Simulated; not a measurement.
The gradient vanishes at this geometry of HOSi (charge +1), reached from a start meant as [HOSi]+ (point group C∞v).

```xyz
3

O      1.5042     0.0296     0.0136
Si    -0.0022    -0.0005    -0.0001
H     -1.5020    -0.0290    -0.0135
```
Charge +1, spin multiplicity 1.

Task: Minimum or saddle, according to PBE-D3(BJ)/def2-TZVP, restricted as run?

Result: Minimum. Vibrational wavenumbers (cm⁻¹): 411, 411, 1251, 2134. The finite-difference Hessian keeps the D3 coordination weights fixed. Another start of this set ends 60.5 kcal/mol lower at this level (the intended structure, SMILES [OH+]=[Si]; C∞v).
